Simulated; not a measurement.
Isolated molecules relaxed with PBE0-D4/def2-TZVP; ΔE leaves out vibrations. CCSD(T)/CBS adds triple-zeta CCSD(T) − MP2 to the extrapolated MP2 energy (def2 sets, frozen cores). This one scheme is used for every species. DFT in def2-TZVPP. B3LYP here is the variant with VWN-RPA as its local correlation; programs differ in this. Each species was taken in one conformer, which may not be the lowest.

Reaction (formal hydrolysis of a C–B bond): `CBCBO` + H₂O → `CBCO` + `BO`

```csv
level,ΔE (kJ/mol)
B3LYP-D4,113.7
PBE,115.8
B3LYP,108.7
HF/def2-TZVPP,102.2
SCS-MP2/def2-TZVPP,119.9
CCSD/def2-TZVPP,119.7
MP2/def2-QZVPP,132.1
SCS-MP2/def2-QZVPP,122.2
```

What does CCSD(T)/CBS give? (An estimate is asked.)

Computed: +125.4 kJ/mol. The listed levels differ from it by -11.7, -9.6, -16.7, -23.2, -5.5, -5.7, 6.7, -3.2 kJ/mol.

Largest T1 diagnostic among the species: 0.014.

In def2-TZVPP, CCSD(T) changes the Hartree–Fock value by +19.7 kJ/mol (the triples alone add +2.1 kJ/mol) and MP2 changes it by +27.8 kJ/mol. The D4 term adds +5.0 kJ/mol with B3LYP and +2.9 kJ/mol with PBE0; it sums over pairs of atoms, weighted by their polarisabilities, and B3LYP, whose exchange is more repulsive, gets the larger term.

CCSD(T)/CBS has its own doubt, a few kJ/mol and more with outer-core shells, so smaller differences from it don't rank the levels.

Wall times of runs on species here (3 to 13 atoms): PBE0-D4/def2-TZVPP single point (4 runs), 0.2 to 3.1 s each; CCSD(T)/def2-TZVPP single point (4 runs), 0.3 s to 3 min each. They ran on 2 to 4 threads of Arm Neoverse V1 or Arm Neoverse V2 (where recorded). Some hosts were shared, so the times are rough. The program was a development build.
